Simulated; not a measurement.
`C[S][GeH]([CH3])[Cl]` + `CCCCN` → `CCCCNC` + `C[S][GeH2][Cl]`  (substitution at a C–Ge bond)

Program: an electronic-structure code. Geometries: PBE0-D4/def2-TZVP. ΔE: electronic, gas phase. CBS: MP2 limit from def2 TZ/QZ plus the TZ coupled-cluster correction, frozen cores. DFT in def2-TZVPP. B3LYP here is the variant with VWN-RPA as its local correlation; programs differ in this. For Ge outer-core shells are correlated without core-valence functions, which leaves a few kJ/mol of doubt a bond. Scalar relativity is left out up to krypton. One conformer a species, not always the lowest.

```json
{"level": "PBE-D4", "ΔE (kJ/mol)": "56.3", "difference from CCSD(T)/CBS": "-7.0"}
{"level": "r2SCAN-D4", "ΔE (kJ/mol)": "58.8", "difference from CCSD(T)/CBS": "-4.5"}
{"level": "PBE0-D4", "ΔE (kJ/mol)": "57.8", "difference from CCSD(T)/CBS": "-5.5"}
{"level": "B3LYP-D4", "ΔE (kJ/mol)": "56.8", "difference from CCSD(T)/CBS": "-6.5"}
{"level": "ωB97X-V", "ΔE (kJ/mol)": "56.2", "difference from CCSD(T)/CBS": "-7.1"}
{"level": "ωB97M-V", "ΔE (kJ/mol)": "59.3", "difference from CCSD(T)/CBS": "-4.0"}
{"level": "B2PLYP", "ΔE (kJ/mol)": "59.5", "difference from CCSD(T)/CBS": "-3.8"}
{"level": "PBE", "ΔE (kJ/mol)": "55.7", "difference from CCSD(T)/CBS": "-7.6"}
{"level": "r2SCAN", "ΔE (kJ/mol)": "58.8", "difference from CCSD(T)/CBS": "-4.5"}
{"level": "PBE0", "ΔE (kJ/mol)": "57.1", "difference from CCSD(T)/CBS": "-6.2"}
{"level": "B3LYP", "ΔE (kJ/mol)": "55.5", "difference from CCSD(T)/CBS": "-7.8"}
{"level": "HF/def2-TZVPP", "ΔE (kJ/mol)": "53.8", "difference from CCSD(T)/CBS": "-9.5"}
{"level": "MP2/def2-TZVPP", "ΔE (kJ/mol)": "67.1", "difference from CCSD(T)/CBS": "3.8"}
{"level": "SCS-MP2/def2-TZVPP", "ΔE (kJ/mol)": "62.8", "difference from CCSD(T)/CBS": "-0.5"}
{"level": "CCSD/def2-TZVPP", "ΔE (kJ/mol)": "61.7", "difference from CCSD(T)/CBS": "-1.6"}
{"level": "CCSD(T)/def2-TZVPP", "ΔE (kJ/mol)": "62.2", "difference from CCSD(T)/CBS": "-1.1"}
{"level": "HF/def2-QZVPP", "ΔE (kJ/mol)": "53.2", "difference from CCSD(T)/CBS": "-10.1"}
{"level": "MP2/def2-QZVPP", "ΔE (kJ/mol)": "67.6", "difference from CCSD(T)/CBS": "4.3"}
{"level": "SCS-MP2/def2-QZVPP", "ΔE (kJ/mol)": "63.3", "difference from CCSD(T)/CBS": "0.0"}
{"level": "HF/CBS(def2)", "ΔE (kJ/mol)": "53.2", "difference from CCSD(T)/CBS": "-10.1"}
{"level": "MP2/CBS(def2)", "ΔE (kJ/mol)": "68.2", "difference from CCSD(T)/CBS": "4.9"}
{"level": "CCSD/CBS(def2)", "ΔE (kJ/mol)": "62.8", "difference from CCSD(T)/CBS": "-0.5"}
{"level": "CCSD(T)/CBS", "ΔE (kJ/mol)": "63.3", "difference from CCSD(T)/CBS": "0"}
```

Largest T1 diagnostic among the species: 0.010.

In def2-TZVPP, CCSD(T) changes the Hartree–Fock value by +8.4 kJ/mol (the triples alone add +0.5 kJ/mol) and MP2 changes it by +13.3 kJ/mol.

CCSD(T)/CBS has its own doubt, a few kJ/mol and more with outer-core shells, so smaller differences from it don't rank the levels.

Wall-clock times of runs on species here (9 to 19 atoms): PBE-D4/def2-TZVPP single point (4 runs), 1.8 to 4.1 s each on 2 to 4 threads, plus one NVIDIA H100 GPU for 2 of the runs; r2SCAN-D4/def2-TZVPP single point (4 runs), 2.2 to 5.5 s each on 2 to 4 threads, plus one NVIDIA H100 GPU for 2 of the runs; wB97X-V/def2-TZVPP single point (4 runs), 2.5 to 8.5 s each on 2 to 4 threads, plus one NVIDIA H100 GPU for 2 of the runs; PBE0-D4/def2-TZVP relaxation (4 runs), 10 to 25 s each on 2 to 4 threads, plus one NVIDIA H100 GPU for 2 of the runs; CCSD(T)/def2-TZVPP single point (4 runs), 8 s to 2.9 min each on 2 to 4 threads, plus one NVIDIA H100 GPU for 2 of the runs; CCSD(T)/def2-QZVPP single point, 5.9 min on one NVIDIA H100 GPU, with 3 threads. They ran on AMD EPYC 7R13 or Intel Xeon 6975P-C (where recorded). Some hosts and some GPUs were shared with other jobs. The program was a development build.
